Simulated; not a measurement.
Program: an electronic-structure code.

Input:

```yaml
crystal:
  lattice:
    - [10.46, 0.0, 0.0]
    - [0.0, 10.46, 0.0]
    - [0.0, 0.0, 10.46]
  atoms:
    - { symbol: K, position: [-0.00014786, -0.01651195, -0.00804342] }
    - { symbol: K, position: [0.49984835, 0.05042489, 0.05785521] }
    - { symbol: K, position: [-0.00014777, 0.51660386, -0.00803623] }
    - { symbol: K, position: [-0.00017617, -0.01506891, 0.52250975] }
    - { symbol: K, position: [0.2279148, 0.2500886, 0.25707673] }
    - { symbol: K, position: [0.49984867, 0.44963036, 0.05798271] }
    - { symbol: K, position: [0.49983294, 0.05310697, 0.45637534] }
    - { symbol: K, position: [0.7717663, 0.25008911, 0.25699433] }
    - { symbol: K, position: [-0.000176, 0.51516053, 0.52250184] }
    - { symbol: K, position: [0.25127773, 0.75005012, 0.2579401] }
    - { symbol: K, position: [0.25065751, 0.25004722, 0.75777578] }
    - { symbol: K, position: [0.49983326, 0.44693132, 0.45623858] }
    - { symbol: K, position: [0.74839353, 0.75005017, 0.25791622] }
    - { symbol: K, position: [0.74901308, 0.25004737, 0.75778584] }
    - { symbol: K, position: [0.28685245, 0.75002426, 0.75670471] }
    - { symbol: K, position: [0.71282048, 0.75002421, 0.75672462] }
    - { symbol: C, position: [0.49982098, 0.24998476, 0.25610759] }
basis:
  ecutwfc: 420.0
kpoints:
  mp_grid: { grid: [2, 2, 2] }
hamiltonian:
  xc: pbe
  dispersion: d3bj
scf:
  occupations: { method: fermi_dirac, width: 0.1 }
  lower_state_search: "off"
  max_iter: 51
neb:
  images: 0
  f_tol: 0.03
  initial_path: idpp
  max_iterations: 8
  optimiser: lbfgs
  spring: 10.0
  final_atoms:
    - { symbol: K, position: [-0.00866826, -0.01672166, 0.00020532] }
    - { symbol: K, position: [0.52378995, -0.0146112, 0.00016521] }
    - { symbol: K, position: [-0.00866309, 0.51639904, 0.00020559] }
    - { symbol: K, position: [0.05861187, 0.05225037, 0.50016886] }
    - { symbol: K, position: [0.25758814, 0.24979977, 0.22672936] }
    - { symbol: K, position: [0.52378106, 0.51429493, 0.00016608] }
    - { symbol: K, position: [0.45533395, 0.05056935, 0.50015941] }
    - { symbol: K, position: [0.75624062, 0.24986915, 0.25073909] }
    - { symbol: K, position: [0.05854001, 0.44739339, 0.50016845] }
    - { symbol: K, position: [0.25780282, 0.74982851, 0.25159946] }
    - { symbol: K, position: [0.25762546, 0.24980081, 0.77365273] }
    - { symbol: K, position: [0.45537678, 0.44913128, 0.50015996] }
    - { symbol: K, position: [0.75640918, 0.7498208, 0.28791536] }
    - { symbol: K, position: [0.75625383, 0.24986911, 0.74960038] }
    - { symbol: K, position: [0.25777781, 0.74982918, 0.74872844] }
    - { symbol: K, position: [0.75647866, 0.74982073, 0.71244093] }
    - { symbol: C, position: [0.25844031, 0.24984794, 0.50015785] }
  order_check: true
```

Launched with:

```bash
$ dft run input.yaml --threads 4 --pin off --max-ram 10240MiB --backend cpu --events-out ev --progress --plain --runs-dir out
```

Question: What does the program answer?

Answer: The input was rejected before any iteration.

```
Error: invalid value for `neb.images`: must be ≥ 1; got 0
```

The PBE-D3(BJ) path search behind this (17 atoms in its input) lasted 0.03 s of wall time on 4 threads of Arm Neoverse V2. The host was shared, and the program was a development build.
